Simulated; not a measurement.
I12+, configuration [Ar] 3d9 4s2 4p6 4d6 (not the ground configuration). All-electron calculation, scalar-relativistic Kohn-Sham, PBEsol, spin-polarised, spherical densities, finite nucleus; open shells are filled with parallel spins first (spin-orbit coupling, left out, can overturn this in heavy ions); Fermi nuclear charge, rms radius 4.75 fm. Program: a radial shooting solver on a logarithmic mesh with Libxc functionals.

Unscreened Slater integrals over Kohn-Sham orbitals (cm^-1). They are taken over the spin-up orbitals.

\begin{tabular}{lr}
integral & value \\ \hline
F0(4d,4d) & 249260 \\
F2(4d,4d) & 128310 \\
F4(4d,4d) & 86536 \\
F0(4d,4p) & 257590 \\
F2(4d,4p) & 133420 \\
G1(4d,4p) & 169310 \\
G3(4d,4p) & 106650 \\
F0(4d,4s) & 263030 \\
G2(4d,4s) & 131760 \\
F0(4p,4p) & 267160 \\
F2(4p,4p) & 140970 \\
F0(4p,4s) & 273250 \\
G1(4p,4s) & 186630 \\
F0(4s,4s) & 279920 \\
\end{tabular}

Derived for the open shells (J is the average intra-shell exchange parameter used in DFT+U). 4d: Racah B = F2/49 - 5 F4/441 = 1637 cm^-1, C = 35 F4/441 = 6868 cm^-1, C/B = 4.19, F4/F2 = 0.674, J = (F2 + F4)/14 = 15350 cm^-1.

Cost: the calculation behind this needed 0.26 s of wall time on one thread (processor not recorded).
